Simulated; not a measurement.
Computed with an electronic-structure code on PBE0-D4/def2-TZVP structures; ΔE is electronic, products minus reactants. CCSD(T)/CBS is the MP2 limit (def2-TZVPP, def2-QZVPP) plus CCSD(T) − MP2 in def2-TZVPP, frozen cores. Functionals use def2-TZVPP. B3LYP here is the variant with VWN-RPA as its local correlation; programs differ in this. Each species was taken in one conformer, which may not be the lowest.

`O=CSB[SiH3]` + `BN[SiH2]F` → `BN([SiH3])[SiH2]F` + `BSC=O`  (cleavage of the Si–B bond)

| level | ΔE (kcal/mol) | difference from CCSD(T)/CBS |
| --- | --- | --- |
| PBE-D4 | -8.9 | 4.8 |
| r2SCAN-D4 | -11.8 | 1.9 |
| PBE0-D4 | -10.5 | 3.2 |
| B3LYP-D4 | -12.9 | 0.8 |
| ωB97X-V | -13.1 | 0.6 |
| ωB97M-V | -14.0 | -0.3 |
| B2PLYP | -13.5 | 0.2 |
| PBE | -8.3 | 5.4 |
| r2SCAN | -11.6 | 2.1 |
| PBE0 | -10.0 | 3.7 |
| B3LYP | -11.9 | 1.8 |
| HF/def2-TZVPP | -16.6 | -2.9 |
| MP2/def2-TZVPP | -15.6 | -1.9 |
| SCS-MP2/def2-TZVPP | -15.8 | -2.1 |
| CCSD/def2-TZVPP | -14.0 | -0.3 |
| CCSD(T)/def2-TZVPP | -13.6 | 0.1 |
| HF/def2-QZVPP | -16.9 | -3.2 |
| MP2/def2-QZVPP | -15.7 | -2.0 |
| SCS-MP2/def2-QZVPP | -15.9 | -2.2 |
| HF/CBS(def2) | -17.0 | -3.3 |
| MP2/CBS(def2) | -15.6 | -1.9 |
| CCSD/CBS(def2) | -14.1 | -0.4 |
| CCSD(T)/CBS | -13.7 | 0 |

Largest T1 diagnostic among the species: 0.018.

In def2-TZVPP, CCSD(T) changes the Hartree–Fock value by +2.9 kcal/mol (the triples alone add +0.4 kcal/mol) and MP2 changes it by +1.0 kcal/mol. From PBE to PBE0 (25 % exact exchange), in def2-TZVPP and without D4, ΔE moves by −1.7 kcal/mol.

CCSD(T)/CBS has its own doubt, a few kJ/mol and more with outer-core shells, so smaller differences from it don't rank the levels.

Wall-clock times of runs on species here (7 to 12 atoms): PBE-D4/def2-TZVPP single point (4 runs), 1.3 to 3.2 s each on 2 to 4 threads; r2SCAN-D4/def2-TZVPP single point (4 runs), 2.1 to 4.5 s each on 2 to 4 threads; MP2/def2-QZVPP single point (4 runs), 9.5 to 39 s each on 2 to 4 threads; PBE0-D4/def2-TZVP vibrational analysis (2 runs), 78 to 92 s each on 2 threads. They ran on various AMD EPYC, Arm Neoverse and Intel Xeon processors. The hosts were shared, and the program was a development build.
